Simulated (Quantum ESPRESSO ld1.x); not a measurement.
The uranium ion U81+, 11 electrons, occupied as [Ne] 3s1.

All-electron calculation, scalar-relativistic Kohn-Sham, LDA (Slater exchange, Perdew-Zunger correlation), spin-polarised, spherical densities, point nucleus; open shells are filled with parallel spins first. Program: ld1.x of Quantum ESPRESSO 7.5.

Energy parts (hartree):
part                      energy
total                 -18543.973
kinetic                23115.038
electron-nucleus      -42636.927
Hartree                 1152.605
exchange-correlation    -174.689

Orbitals (lengths in bohr, moments of r in powers of bohr; <r^-3> diverges for s and p1/2):
orbital  occ.  eigenvalue (hartree)       <r^4>      <r^2>  <r^-3>
1s up       1              -4566.78   1.946e-07  0.0002610       -
1s down     1              -4566.51   1.946e-07  0.0002610       -
2s up       1              -1084.08  0.00002516   0.003806       -
2s down     1              -1083.82  0.00002512   0.003804       -
2p up       3              -950.409  0.00002235   0.003370   49030
2p down     3              -950.168  0.00002230   0.003367   49050
3s up       1              -446.247   0.0006701    0.02136       -
3s down     0              -444.733   0.0006700    0.02135       -

The highest occupied level is 3s up at -12143.0 eV. Summed over all electrons, <r^2> = 0.04971 bohr^2, which gives a Langevin (diamagnetic) susceptibility term of -0.0394 x 10^-6 cm^3/mol. The density falls to 0.001 e/bohr^3 at r = 0.39 bohr.

Time and hardware: the run behind this took 0.56 s on one thread (processor not recorded).
